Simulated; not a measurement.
One change: `BN=CC` becomes `C/C=N\C[TeH]`.

PBE0-D4/def2-TZVP geometries, multiplicity 1. Each molecule was computed in one conformer, which needn't be the lowest.

Elements past krypton have def2 core potentials.  Spin–orbit coupling is left out; it splits and shifts lone-pair levels of the heavy atoms by tenths of an eV.

```tsv
property	`BN=CC`
HOMO–LUMO gap (PBE/def2-TZVPP) / eV	4.91
size of the dipole moment (ωB97M-V/def2-TZVPP) / D	2.79
size of the dipole moment (B3LYP/def2-TZVPP) / D	2.72
LUMO energy (ωB97M-V/def2-TZVPP) / eV	1.73
HOMO energy (B3LYP/def2-TZVPP) / eV	-7.49
HOMO–LUMO gap (PBE0/def2-TZVPP) / eV	7.26
```

Q: What does the change do to each property? (Estimate.)

A: Computed: 
| property | `C/C=N\C[TeH]` | shift |
| --- | --- | --- |
| HOMO–LUMO gap (PBE/def2-TZVPP) / eV | 3.15 | -1.76 |
| size of the dipole moment (ωB97M-V/def2-TZVPP) / D | 2.01 | -0.78 |
| size of the dipole moment (B3LYP/def2-TZVPP) / D | 2.02 | -0.70 |
| LUMO energy (ωB97M-V/def2-TZVPP) / eV | 0.82 | -0.91 |
| HOMO energy (B3LYP/def2-TZVPP) / eV | -5.97 | 1.52 |
| HOMO–LUMO gap (PBE0/def2-TZVPP) / eV | 5.08 | -2.18 |

With PBE0 the HOMO rises by 1.52 eV and the LUMO falls by 0.64 eV, so the gap narrows by about 2.16 eV. PBE moves the HOMO by 1.30 eV and ωB97M-V by 1.73 eV. Dipoles are sizes alone; their direction can turn.

B3LYP here is the variant with VWN-RPA as its local correlation; programs differ in this.

Positive LUMOs are unbound, so they and the gaps depend on the basis.

Wall-clock times of runs on species here (10 to 12 atoms): B97M-V/def2-TZVPP single point, 7.5 s on 2 threads; PBE0-D4/def2-TZVPP single point (2 runs), 2 to 21 s each on 2 to 4 threads; PBE0-D4/def2-TZVP relaxation (2 runs), 18 s to 2.8 min each on 2 to 4 threads; PBE0-D4/def2-TZVP vibrational analysis, 1.7 min on 2 threads. They ran on AMD EPYC or Arm Neoverse V2. The hosts were shared, and the program was a development build.
